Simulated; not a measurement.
Species: Sc4+. Configuration: [Ne] 3s2 3p5. All-electron calculation, scalar-relativistic Kohn-Sham, r2SCAN, spin-polarised, spherical densities, finite nucleus; open shells are filled with parallel spins first; meta-GGA in the generalised Kohn-Sham scheme; Fermi nuclear charge, rms radius 3.5459 fm. Program: a radial shooting solver on a logarithmic mesh with Libxc functionals.

Normalised radial functions P(r) = r R(r), r in bohr:

| r | 2p down | 3d down |
|---|---|---|
| 0.002688 | 0.0023 | 0.0000 |
| 0.00303 | 0.0029 | 0.0000 |
| 0.003417 | 0.0036 | 0.0000 |
| 0.003821 | 0.0044 | 0.0000 |
| 0.004309 | 0.0056 | 0.0000 |
| 0.004858 | 0.0070 | 0.0000 |
| 0.005477 | 0.0088 | 0.0000 |
| 0.006176 | 0.0110 | 0.0000 |
| 0.006963 | 0.0138 | 0.0000 |
| 0.007851 | 0.0173 | 0.0000 |
| 0.008852 | 0.0216 | 0.0000 |
| 0.009901 | 0.0267 | 0.0001 |
| 0.01116 | 0.0334 | 0.0001 |
| 0.01259 | 0.0416 | 0.0001 |
| 0.01419 | 0.0519 | 0.0002 |
| 0.016 | 0.0646 | 0.0002 |
| 0.01804 | 0.0801 | 0.0003 |
| 0.02034 | 0.0992 | 0.0005 |
| 0.02293 | 0.1225 | 0.0007 |
| 0.02565 | 0.1488 | 0.0009 |
| 0.02892 | 0.1826 | 0.0013 |
| 0.03261 | 0.2231 | 0.0018 |
| 0.03677 | 0.2715 | 0.0025 |
| 0.04146 | 0.3286 | 0.0035 |
| 0.04674 | 0.3956 | 0.0048 |
| 0.0527 | 0.4731 | 0.0066 |
| 0.05942 | 0.5619 | 0.0091 |
| 0.06646 | 0.6551 | 0.0122 |
| 0.07494 | 0.7657 | 0.0165 |
| 0.08449 | 0.8864 | 0.0223 |
| 0.09526 | 1.0154 | 0.0300 |
| 0.1074 | 1.1499 | 0.0400 |
| 0.1211 | 1.2853 | 0.0530 |
| 0.1365 | 1.4161 | 0.0696 |
| 0.154 | 1.5354 | 0.0905 |
| 0.1722 | 1.6299 | 0.1147 |
| 0.1942 | 1.7053 | 0.1464 |
| 0.2189 | 1.7462 | 0.1847 |
| 0.2468 | 1.7459 | 0.2303 |
| 0.2783 | 1.7006 | 0.2835 |
| 0.3138 | 1.6093 | 0.3443 |
| 0.3538 | 1.4749 | 0.4117 |
| 0.3989 | 1.3047 | 0.4846 |
| 0.4461 | 1.1232 | 0.5558 |
| 0.503 | 0.9175 | 0.6341 |
| 0.5672 | 0.7145 | 0.7110 |
| 0.6395 | 0.5279 | 0.7817 |
| 0.721 | 0.3687 | 0.8402 |
| 0.8129 | 0.2430 | 0.8827 |
| 0.9166 | 0.1497 | 0.9031 |
| 1.033 | 0.0853 | 0.8981 |
| 1.156 | 0.0466 | 0.8687 |
| 1.303 | 0.0222 | 0.8108 |
| 1.469 | 0.0096 | 0.7285 |
| 1.657 | 0.0037 | 0.6271 |
| 1.868 | 0.0012 | 0.5149 |
| 2.106 | 0.0004 | 0.4023 |
| 2.375 | 0.0001 | 0.2983 |
| 2.677 | 0.0000 | 0.2088 |
| 2.995 | 0.0000 | 0.1407 |
| 3.377 | 0.0000 | 0.0854 |
| 3.807 | 0.0000 | 0.0474 |
| 4.293 | 0.0000 | 0.0238 |

2p down: eigenvalue -448.93 eV, 0 radial nodes, <r> = 0.307 bohr, 90 % of the charge inside 0.505 bohr. 3d down (empty): eigenvalue -48.099 eV, 0 radial nodes, <r> = 1.21 bohr, 90 % of the charge inside 1.95 bohr.

Cost: the run behind this took 0.15 s (wall time) on one thread (processor not recorded).
